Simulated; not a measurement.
Species: 3,3-dichlorosiletane, C3H6Cl2Si, charge 0, multiplicity 1. SMILES: ClC1(Cl)C[SiH2]C1

Atoms: Cl1, C2, Cl3, C4, Si5, C6, H7, H8, H9, H10, H11, H12. Bonds: Cl1-C2, C2-Cl3, C2-C4, C2-C6, C4-Si5, C4-H7, C4-H8, Si5-C6, Si5-H9, Si5-H10, C6-H11, C6-H12.

Optimised bond lengths (Å) and angles (degrees) at several levels: SVWN5/def2-TZVP with the program; PBE/def2-TZVP with the program; r2SCAN/def2-TZVP with the program; B3LYP-D3(BJ)/def2-TZVP with the program; wB97X-V/def2-TZVP with the program.

```tsv
coordinate	SVWN5/def2-TZVP	PBE/def2-TZVP	r2SCAN/def2-TZVP	B3LYP-D3(BJ)/def2-TZVP	wB97X-V/def2-TZVP
Cl1-C2	1.789	1.816	1.810	1.813	1.790
C2-Cl3	1.784	1.814	1.807	1.808	1.784
C2-C4	1.521	1.543	1.537	1.541	1.544
C4-Si5	1.891	1.911	1.900	1.902	1.898
C4-H7	1.103	1.100	1.094	1.091	1.094
C4-H8	1.096	1.094	1.087	1.085	1.088
Si5-C6	1.891	1.911	1.900	1.902	1.898
Si5-H9	1.495	1.495	1.485	1.480	1.483
Cl1-C2-Cl3	108.5	108.3	108.2	108.3	108.5
Cl1-C2-C4	108.4	108.8	108.7	109.0	109.0
Cl3-C2-C4	114.7	114.5	114.5	114.3	114.4
C4-C2-C6	101.8	101.8	101.8	101.6	101.1
C2-C4-Si5	86.1	86.5	86.3	86.9	86.9
```
